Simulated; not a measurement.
Values are calculated unless marked as measured or tabulated.
Species: Bh XXIII. Configuration: [Hg] 6p5 (not the ground configuration). Code: a radial shooting solver on a logarithmic mesh with Libxc functionals. Model: Dirac Kohn-Sham, PBEsol, spin-unpolarised, spherical densities, finite nucleus; open shells fill j = l - 1/2 first; Fermi nuclear charge, rms radius 5.97 fm (estimated from 0.836 A^(1/3) + 0.57 fm).

Spin-orbit splittings of the eigenvalues, e(l+1/2) - e(l-1/2), with zeta = 2 splitting/(2l+1) and mean radii in bohr:

shell  occ.  splitting (eV)  zeta (eV)  <r> j=l-1/2  <r> j=l+1/2
2p        6            8383       5589      0.03456      0.04707
3p        6            2006       1338       0.1074       0.1297
3d       10           362.1      144.9       0.1108       0.1170
4p        6           564.9      376.6       0.2440       0.2850
4d       10           95.91      38.36       0.2767       0.2879
4f       14           27.91      7.974       0.2672       0.2723
5p        6           167.3      111.5       0.4951       0.5669
5d       10           26.63      10.65       0.5919       0.6114
6p        5           57.44      38.29       0.9141        1.021

Time and hardware: the run behind this needed 0.14 s of wall time on one thread (processor not recorded).
